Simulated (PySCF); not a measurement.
Intended: FLi, charge -1, doublet, geometry from GFN2-xTB (such geometries of metal compounds can be far from the true shape) (a state made from the parent by changing its charge; the spin is typed, not shown lowest), HF/def2-SVP, IEF-PCM(water) (PySCF).

The PySCF input:
```python
from pyscf import gto, scf, solvent

mol = gto.Mole()
mol.atom = '''
    Li   -0.00000000   -0.00000000   -1.39755737
    F     0.00000000    0.00000000    0.46585246
'''
mol.basis = 'def2-svp'
mol.charge = -1
mol.spin = 1
mol.verbose = 4
mol.build()

mf = scf.UHF(mol)
mf.PCM()
mf.kernel()
```

The log (banner, timings and long lists left out):

```
PySCF version 2.14.0

[INPUT] verbose = 4
[INPUT] num. atoms = 2
[INPUT] num. electrons = 13
[INPUT] charge = -1
[INPUT] spin (= nelec alpha-beta = 2S) = 1
[INPUT] symmetry False subgroup None
[INPUT] Mole.unit = angstrom
[INPUT] Symbol           X                Y                Z      unit          X                Y                Z       unit  Magmom
[INPUT]  1 Li     0.000000000000   0.000000000000  -1.397557370000 AA    0.000000000000   0.000000000000  -2.641000672667 Bohr   0.0
[INPUT]  2 F      0.000000000000   0.000000000000   0.465852460000 AA    0.000000000000   0.000000000000   0.880333563855 Bohr   0.0

nuclear repulsion = 7.66754820373573
number of shells = 11
number of NR pGTOs = 40
number of NR cGTOs = 23
basis = def2-svp
ecp = {}

******** <class 'pyscf.scf.uhf.UHF'> ********
method = UHF
initial guess = minao
damping factor = 0
level_shift factor = 0
DIIS = <class 'pyscf.scf.diis.CDIIS'>
diis_start_cycle = 1
diis_space = 8
diis_damp = 0
SCF conv_tol = 1e-09
SCF conv_tol_grad = None
SCF max_cycles = 50
direct_scf = True
direct_scf_tol = 1e-13
number electrons alpha = 7  beta = 6
Set gradient conv threshold to 3.16228e-05
init E= -106.388228144656

cycle= 1 E= -106.73594159545  delta_E= -0.348  |g|= 0.474  |ddm|= 0.734
cycle= 2 E= -106.792302959505  delta_E= -0.0564  |g|= 0.338  |ddm|= 0.656
cycle= 3 E= -106.829320897898  delta_E= -0.037  |g|= 0.0184  |ddm|= 0.231
cycle= 4 E= -106.830430500728  delta_E= -0.00111  |g|= 0.00423  |ddm|= 0.139
cycle= 5 E= -106.830489757254  delta_E= -5.93e-05  |g|= 0.00086  |ddm|= 0.0401
cycle= 6 E= -106.830490875455  delta_E= -1.12e-06  |g|= 0.000235  |ddm|= 0.00458
cycle= 7 E= -106.830490997109  delta_E= -1.22e-07  |g|= 8.33e-05  |ddm|= 0.00115
cycle= 8 E= -106.830491011694  delta_E= -1.46e-08  |g|= 1.78e-05  |ddm|= 0.000622
cycle= 9 E= -106.830491012368  delta_E= -6.74e-10  |g|= 4.43e-06  |ddm|= 0.000155
Extra cycle  E= -106.830491012415  delta_E= -4.68e-11  |g|= 2.54e-06  |ddm|= 3.59e-05
converged SCF energy = -106.830491012415  <S^2> = 0.75033045  2S+1 = 2.0003304
```

Task: Why isn't this the intended calculation, and what should change?

Result: mf.PCM() returns a new object, which wasn't kept. The run ends without an error, but with the wrong result: -106.83049 Eh against -106.92121 Eh for the correct input (56.93 kcal/mol). Mend: mf = mf.PCM().
```diff
 mf = scf.UHF(mol)
-mf.PCM()
+mf = mf.PCM()
+mf.with_solvent.method = 'IEF-PCM'
+mf.with_solvent.eps = 78.3553
 mf.kernel()
```
